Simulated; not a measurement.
A geometry optimisation was started from the structure below. Ti(O)2 (intended: bonds Ti1–O2, Ti1–O3), all coordinates scaled by 0.88.

```xyz
3

Ti    -0.0001     0.0000    -0.0001
O      1.0835     0.2092    -0.8988
O     -1.0834    -0.2092     0.8989
```
Charge 0, spin multiplicity 3.

The numbers are results of PBE/def2-TZVP, unrestricted, not measurements.

After 6 energy evaluations the energy has fallen by 121.8 kcal/mol and the intended bonds are there. The end point (D∞h): saddle of order 2, 118i, 118i cm⁻¹. The lowest imaginary mode moves mainly O2, O3, Ti1. The symmetry of the start probably held the run here.
Followed downhill from there, the structure relaxes by a further 10.9 kcal/mol and now the bonds are those of the previous point (now against before: sorted bond angles differing by up to 84°). The end point (C2v): minimum.

Final geometry:
```xyz
3

Ti    -0.4249    -0.0028    -0.5128
O      1.2620     0.1882    -0.4413
O     -0.6672    -0.1843     1.1592
```

At the end point <S²> = 2.01. The multiplicity was held at 3; other spin states were not compared, and one may lie lower. Bonds are judged by distance (1.2 times the sum of covalent radii, 1.32 for bridging hydrogen, 1.5 where pieces are held stiffly; atoms across a flat four-ring of two O, N, S or halogen bridges, and doubly bridged s-block atoms, are not joined).
